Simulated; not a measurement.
Values are calculated unless marked as measured or tabulated.
Xe2+, 52 electrons, occupied as [Kr] 4d10 5s2 5p4.

Level of theory: scalar-relativistic Kohn-Sham, SCAN, spin-polarised, spherical densities, finite nucleus; open shells are filled with parallel spins first (spin-orbit coupling, left out, can overturn this in heavy ions); meta-GGA in the generalised Kohn-Sham scheme; Fermi nuclear charge, rms radius 4.7859 fm (a radial shooting solver on a logarithmic mesh with Libxc functionals).

Energy parts (hartree):
total: -7447.24996
kinetic: 7831.57725
electron-nucleus: -17983.43051
Hartree: 2891.62919
exchange-correlation: -187.02589

Orbitals (lengths in bohr, moments of r in powers of bohr; <r^-3> diverges for s and p1/2):
orbital	occ.	eigenvalue (hartree)	<r^4>	<r^-3>	<r^2>
1s up	1	-1266.092	2.438e-06	-	0.0009640
1s down	1	-1266.088	2.438e-06	-	0.0009640
2s up	1	-198.3843	0.0004120	-	0.01548
2s down	1	-198.3827	0.0004119	-	0.01548
2p up	3	-177.9491	0.0002991	6171	0.01228
2p down	3	-177.9459	0.0002991	6171	0.01228
3s up	1	-41.48590	0.01735	-	0.1068
3s down	1	-41.48342	0.01734	-	0.1068
3p up	3	-34.83132	0.01826	1195	0.1072
3p down	3	-34.82784	0.01826	1195	0.1072
3d up	5	-24.99511	0.01586	163.9	0.09330
3d down	5	-24.99112	0.01586	163.9	0.09329
4s up	1	-8.22579	0.4934	-	0.5800
4s down	1	-8.21824	0.4933	-	0.5804
4p up	3	-6.10595	0.6728	236.1	0.6659
4p down	3	-6.09897	0.6696	235.7	0.6653
4d up	5	-3.01158	1.368	25.24	0.8978
4d down	5	-3.00035	1.331	25.33	0.8900
5s up	1	-1.50616	19.29	-	3.622
5s down	1	-1.42492	19.14	-	3.592
5p up	3	-1.02363	35.37	29.68	4.858
5p down	1	-0.94426	37.45	29.54	4.956

The highest occupied level is 5p down at -25.695 eV. The electron density at the nucleus is 2.805e+05 e/bohr^3 (large components only). For comparison, the ionisation energy in NIST's Atomic Spectra Database is 31.05 eV (semi-empirical). In exact Kohn-Sham theory the highest level is minus the ionisation energy, but local and semilocal functionals leave it too shallow, through self-interaction and a potential that decays too fast; potentials with the right tail come closer. Summed over all electrons, <r^2> = 42.73 bohr^2, which gives a Langevin (diamagnetic) susceptibility term of -33.8 x 10^-6 cm^3/mol. The spin density at the nucleus is -1.064 e/bohr^3 (1s -0.288, 2s 0.139, 3s 0.445, 4s 1.459, 5s -2.819). The density falls to 0.001 e/bohr^3 at r = 3.85 bohr. Spin moment in Bohr magnetons: 2.

The run behind this took 0.24 s of wall time on one thread (processor not recorded).
